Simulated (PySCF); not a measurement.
Geometry (Å), X unknown:
```tsv
atom	x	y	z
X1	0.26	0.41	0.16
C2	-0.14	0.33	2.26
C3	-0.90	-0.62	2.80
H4	0.30	1.10	2.90
H5	-1.36	-1.41	2.20
H6	-1.11	-0.65	3.88
C7	2.29	0.10	-0.38
C8	2.66	-0.98	-1.07
H9	3.04	0.85	-0.10
H10	1.95	-1.75	-1.37
H11	3.71	-1.15	-1.36
C12	-0.70	2.04	-0.84
C13	-1.63	1.82	-1.77
H14	-0.41	3.06	-0.57
H15	-1.94	0.81	-2.06
H16	-2.13	2.65	-2.29
N17	-0.68	-1.22	-0.61
C18	-1.33	-2.22	-0.76
O19	-1.95	-3.20	-0.94
```

Total charge 0, multiplicity 1, PBE0-D3(BJ)/def2-SVP geometry.

GIAO shieldings of the other atoms, PBE0, x2c-TZVPall-2c with free s on X and pcSseg-1 elsewhere, two-component X2C with screened spin–orbit coupling, gas phase (PySCF).

| atoms | spin-free (ppm) | with spin–orbit (ppm) |
| --- | --- | --- |
| O19 | 208.7 | 210.1 |
| N17 | 239.7 | 238.9 |
| C2/C7/C12 | 42.8 | 40.1 |
| C3/C8/C13 | 38.7 | 38.4 |
| C18 | 51.7 | 51.7 |
| H4/H9/H14 | 24.86 | 24.67 |
| H5/H6/H10/H11/H15/H16 | 24.69 | 24.67 |

The difference holds spin–orbit coupling.

What is X, and roughly what is its own shielding with spin–orbit coupling?

## Answers

X is tin (Sn); σ = 3491 ppm at X1. The compound is Sn(vinyl)3(NCO) (C=[CH][Sn]([CH]=C)([CH]=C)[N]=C=O, C₇H₉NOSn).

Time and hardware: of two timed runs behind this (inputs of 19 atoms), the shorter took 5.2 min of wall time and the longer 15 min, on one thread of Arm Neoverse N1. The hosts were shared, so the times are rough.
